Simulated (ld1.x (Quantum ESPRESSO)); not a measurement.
**PBEsol RRKJ dataset for neptunium (Np), scalar-relativistic all-electron reference.**

- Element: neptunium
- Generator: ld1.x (Quantum ESPRESSO) 7.5
- Type: norm-conserving RRKJ (Kleinman–Bylander form)
- Functional: PBEsol
- Relativity: scalar-relativistic
- Frozen core: [Xe] 4f14 5d10
- Valence charge: 15
- Reference configuration: 5f4 6s2 6p6 6d1 7s0 7p0 (charge +2)
- Partial waves: 6p (bound): rc 2.35 bohr; 6d (bound): rc 3.00 bohr; 5f (bound): rc 1.50 bohr; 6s (bound): rc 2.45 bohr
- Local potential: the s channel
- Core correction: a·sin(br)/r model core inside 0.95 bohr
- rho0: 0.001

Poles of the logarithmic derivatives, all-electron (AE) and pseudo (PS). s: poles at -4.6, 0.8 (AE) and -4.6, -0.5, 4.1 (PS) Ry. p: poles at -2.6, 2.3 (AE) and -2.6, 1.6 (PS) Ry. d: poles at -0.4, 4.7 (AE) and -0.4, 3.9 (PS) Ry. f: poles at -1.2, 2.3 (AE) and -1.2, 2.1 (PS) Ry. Test radius 3.23 bohr.

- Cutoffs needed: 90 Ry and 100 Ry (the cutoffs (Ry, on a coarse ladder) from which the occupation-weighted sum of valence levels, in a spherical-Bessel basis at the reference potential, stays within 10 and 1 mRy of its value at 400 Ry)
- Ghost test: no extra level below or beside the all-electron valence levels (p, d, f, s tested) (spherical-Bessel basis up to 400 Ry, 20 bohr box)
- Largest excitation error: +6783 meV (all-electron minus pseudo) for 5f4 6s1 6p6 6d1 7s2 7p0, out of 7 test configurations

The run behind this took 2.6 s of wall time on one thread (processor not recorded).
